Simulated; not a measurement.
Reactions of ClGeH5Sn (`[Cl][SnH2][GeH3]`).

Calculated with an electronic-structure code (gas phase, PBE0-D4/def2-TZVP geometries, no zero-point term in ΔE). CBS: MP2 limit from def2 TZ/QZ plus the TZ coupled-cluster correction, frozen cores. DFT in def2-TZVPP. def2 core potentials past Kr. For Ge, I, Se, Sn outer-core shells are correlated without core-valence functions, which leaves a few kJ/mol of doubt a bond. Scalar relativity is left out up to krypton. Each species was taken in one conformer, which may not be the lowest. Close contacts that the SMILES don't draw, and that count in the energies: O···B 1.81 Å in `BC(O)(F)Cl`; Cl···B 2.11 Å in `B[C](F)(Cl)[GeH3]`.

```csv
reaction,ωB97M-V (kJ/mol)
`[Cl][SnH2][GeH3]` + `[OH][GeH2][CH2]Cl` → `[GeH3][SnH3]` + `[OH][GeH]([Cl])[CH2]Cl`,5
`[Cl][SnH2][GeH3]` + `CN([SiH2]O)[SiH](O)F` → `C[N]([GeH3])[SiH](O)F` + `O[SiH2][SnH2][Cl]`,87
`[Cl][SnH2][GeH3]` + HI → `[Cl][SnH2][I]` + GeH₄,-62
`[Cl][SnH2][GeH3]` + `O[SiH3]` → `[SiH3][O][SnH2][Cl]` + GeH₄,7
`[Cl][SnH2][GeH3]` + `C=C[Se][GeH3]` → `[GeH3][Se][GeH3]` + `C=[CH][SnH2][Cl]`,-39
`[Cl][SnH2][GeH3]` + `C=C[SiH2]S` → `C=C[SiH2][S][GeH3]` + `[Cl][SnH3]`,-4
`[Cl][SnH2][GeH3]` + `CC([SiH3])=S` → `C[C](=S)[GeH3]` + `[SiH3][SnH2][Cl]`,29
`[Cl][SnH2][GeH3]` + `CSS` → `CS[S][GeH3]` + `[Cl][SnH3]`,2
`[Cl][SnH2][GeH3]` + `BC(O)(F)Cl` → `B[C](F)(Cl)[GeH3]` + `[OH][SnH2][Cl]`,-19
`[Cl][SnH2][GeH3]` + `F[SiH2][GeH3]` → `[F][SnH]([Cl])[GeH3]` + `[SiH3][GeH3]`,58
```

Give the CCSD(T)/CBS values in the same order. (Best estimate.)

The program gave: 12, 85, -66, 5, -40, 1, 26, 5, -30, 57 kJ/mol.

Largest T1 diagnostic: 0.016, for `CC([SiH3])=S`.

Wall-clock times of runs on species here (2 to 15 atoms): PBE0-D4/def2-TZVPP single point (29 runs), 0.35 to 12 s each on 2 to 4 threads, plus one NVIDIA H100 GPU for 3 of the runs; PBE0-D4/def2-TZVP vibrational analysis (23 runs), 3.6 s to 3.8 min each on 2 to 4 threads, plus one NVIDIA H100 GPU for one of the runs. They ran on various AMD EPYC, Arm Neoverse and Intel Xeon processors (where recorded). Some hosts and some GPUs were shared with other jobs. The program was a development build.
